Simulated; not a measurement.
All-electron atom: the nickel ion Ni0.5+ in [Ar] 3d(up 4.75, down 4.75) (fractional occupations, a model configuration).

All-electron calculation, non-relativistic Kohn-Sham, r2SCAN, spin-polarised, spherical densities, point nucleus; meta-GGA in the generalised Kohn-Sham scheme. Program: a radial shooting solver on a logarithmic mesh with Libxc functionals.

Energy parts (Ry):
| part | energy |
|---|---|
| total | -3016.29483 |
| kinetic | 3014.03618 |
| electron-nucleus | -7205.94987 |
| Hartree | 1301.97981 |
| exchange-correlation | -126.36095 |

Orbitals (lengths in bohr, moments of r in powers of bohr; r(max) is where P^2 peaks):
orbital  occ.  eigenvalue (Ry)   r(max)     <r^2>       <r^4>
1s          2        -598.6023  0.03615  0.004033  0.00004152
2s          2        -71.14631   0.2074   0.07243    0.009123
2p          6        -61.94490   0.1661   0.05748    0.006681
3s          2         -7.93029   0.6483    0.6581      0.7102
3p          6         -5.09216   0.6531    0.7424      0.9876
3d        9.5         -0.49297   0.6436     1.831       12.29

The highest occupied level is 3d at -6.707 eV. The electron density at the nucleus is 1.493e+04 e/bohr^3.

Timing: the run behind this took 0.22 s of wall time on one thread (processor not recorded).
